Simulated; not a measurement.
System: Os, charge 0, multiplicity 5.

Property: electron affinity (to the quartet state of charge -1; a negative value means that the extra electron is unbound and the number depends on the basis; each state is the SCF solution reached for its spin; the UHF <S^2> is 3.90 for the quartet (pure: 3.75); for the quartet the Hartree-Fock reference is unstable and T1 is 0.056), in eV. Cores are frozen in the correlated levels unless marked. UHF or UKS for open shells. No spin-orbit coupling. Frozen are the shells of the preceding noble gas and the d and f shells that filled before the atom's block. In def2 rows, elements after Kr have scalar-relativistic effective core potentials. Anions need diffuse functions: def2-D sets add few. 

```csv
level,program,electron affinity (eV)
SVWN5/def2-TZVPD,unnamed code,1.18
PBE/def2-TZVPD,unnamed code,1.04
r2SCAN/def2-TZVPD,unnamed code,0.84
BHLYP/def2-TZVPD,unnamed code,0.52
CAM-B3LYP/def2-TZVPD,unnamed code,0.73
wB97M-V/def2-TZVPD,unnamed code,0.57
wB97X-V/def2-TZVPD,unnamed code,0.63
wB97X/def2-TZVPD,unnamed code,0.64
B2PLYP/def2-TZVPD,unnamed code,0.66
CCSD/def2-SVPD,unnamed code,0.15
CCSD/def2-TZVPPD,unnamed code,0.48
CCSD/def2-QZVPPD,unnamed code,0.63
CCSD(T)/def2-SVPD,unnamed code,0.23
CCSD(T)/def2-QZVPPD,unnamed code,0.80
```

The program is a first-principles code.
